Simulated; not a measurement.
One change: `O[SiH2][SiH2][SeH]` becomes `C=N[SiH2][SiH2]O`.

PBE0-D4/def2-TZVP geometries, multiplicity 1. Each molecule was computed in one conformer, which needn't be the lowest.

Scalar relativity is left out up to krypton.

| property | `O[SiH2][SiH2][SeH]` |
| --- | --- |
| HOMO–LUMO gap (ωB97M-V/def2-TZVPP) / eV | 10.10 |
| HOMO energy (ωB97M-V/def2-TZVPP) / eV | -9.25 |
| LUMO energy (PBE/def2-TZVPP) / eV | -1.68 |
| HOMO energy (PBE/def2-TZVPP) / eV | -6.08 |
| size of the dipole moment (B3LYP/def2-TZVPP) / D | 1.09 |
| LUMO energy (ωB97M-V/def2-TZVPP) / eV | 0.85 |

Q: What does the change do to each property? (Estimate.)

A: The calculation gave: 
```tsv
property	`C=N[SiH2][SiH2]O`	shift
HOMO–LUMO gap (ωB97M-V/def2-TZVPP) / eV	10.68	0.58
HOMO energy (ωB97M-V/def2-TZVPP) / eV	-9.83	-0.58
LUMO energy (PBE/def2-TZVPP) / eV	-2.37	-0.69
HOMO energy (PBE/def2-TZVPP) / eV	-6.12	-0.04
size of the dipole moment (B3LYP/def2-TZVPP) / D	2.58	1.49
LUMO energy (ωB97M-V/def2-TZVPP) / eV	0.84	-0.01
```

With PBE0 the HOMO falls by 0.33 eV and the LUMO falls by 0.42 eV, so the gap narrows by about 0.09 eV. PBE moves the HOMO by -0.04 eV and ωB97M-V by -0.58 eV. Dipoles are sizes alone; their direction can turn.

B3LYP here is the variant with VWN-RPA as its local correlation; programs differ in this.

Spin–orbit coupling is left out; it splits and shifts lone-pair levels of the heavy atoms by tenths of an eV.

Positive LUMOs are unbound, so they and the gaps depend on the basis.

Wall times of runs on species here (10 to 12 atoms): PBE0-D4/def2-TZVPP single point (2 runs), 2.5 to 3.6 s each; B97M-V/def2-TZVPP single point, 11 s; wB97M-V/def2-TZVPP single point (2 runs), 8 to 13 s each; PBE0-D4/def2-TZVP relaxation (2 runs), 22 to 84 s each; PBE0-D4/def2-TZVP vibrational analysis, 3 min. They ran on 4 threads of Arm Neoverse V1 or Intel Xeon Platinum 8488C. The hosts were shared, so the times are rough. The program was a development build.
